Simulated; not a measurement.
Energy difference R1 → P1 + P2, each structure at its B3LYP-D3(BJ)/def2-SVP stationary point, reached from a drawn start (curvature not checked).
R1, C6H12Pt (SMILES C=C.C=C.C=C.[Pt]) (charge 0, multiplicity 1):
```xyz
19

Pt     0.00005     0.00000     0.00001
C      2.10125    -0.69883     0.00173
C      2.10092     0.69980     0.00087
H      2.29136    -1.25067     0.92642
H      2.29251    -1.25183    -0.92203
H      2.29189     1.25173    -0.92358
H      2.29077     1.25289     0.92487
C     -0.44534     2.16911    -0.00145
C     -1.65644     1.46952    -0.00202
H     -0.06300     2.61094     0.92283
H     -0.06154     2.60992    -0.92562
H     -2.22938     1.35765    -0.92665
H     -2.23090     1.35870     0.92179
C     -1.65583    -1.47022     0.00046
C     -0.44445    -2.16931     0.00040
H     -2.22940    -1.35894     0.92478
H     -2.22975    -1.35927    -0.92366
H     -0.06133    -2.61056    -0.92386
H     -0.06109    -2.61044     0.92460
```
P1, C4H8Pt (SMILES C=C.C=C.[Pt]) (charge 0, multiplicity 1):
```xyz
13

Pt     0.000     0.001     0.000
C      2.004    -0.483     0.636
C      2.069     0.494    -0.361
H      2.100    -0.213     1.693
H      2.191    -1.536     0.403
H      2.309     0.225    -1.395
H      2.219     1.548    -0.104
C     -2.071     0.493     0.350
C     -2.002    -0.505    -0.626
H     -2.310     0.246     1.390
H     -2.225     1.541     0.071
H     -2.100    -0.259    -1.688
H     -2.185    -1.554    -0.369
```
P2: C2H4 (SMILES C=C), charge 0, multiplicity 1.

P less R. No zero-point or thermal terms; singlets are restricted closed shells; no spin–orbit coupling. One arrangement of each flexible species, with no search for the lowest. No counterpoise correction. The spin states of the d-block species are the ones drawn and need not be the lowest.

Cores are frozen in the correlated methods.

Run with an electronic-structure code. No computed number here is a measurement. Elements past Kr take the def2 small-core potentials, without spin–orbit coupling.

Total energies in hartree:

```csv
structure,PBE/def2-TZVPPD,B3LYP/def2-TZVPPD,CCSD(T)/def2-SVPD
R1,-355.023372,-355.349938,-353.711630
P1,-276.492007,-276.708055,-275.369906
P2,-78.502007,-78.625078,-78.307098
```

Work out the reaction energy at each level in eV (1 hartree = 27.21139 eV), and say how far PBE/def2-TZVPPD lies from CCSD(T)/def2-SVPD.


- PBE/def2-TZVPPD: (-276.492007) + (-78.502007) − (-355.023372) = 0.029358 hartree = 0.799 eV
- B3LYP/def2-TZVPPD: (-276.708055) + (-78.625078) − (-355.349938) = 0.016805 hartree = 0.457 eV
- CCSD(T)/def2-SVPD: (-275.369906) + (-78.307098) − (-353.711630) = 0.034626 hartree = 0.942 eV
PBE/def2-TZVPPD less CCSD(T)/def2-SVPD: -0.143 eV. CCSD(T)/def2-SVPD is the level counted from, the highest shown, and no exact or measured value.
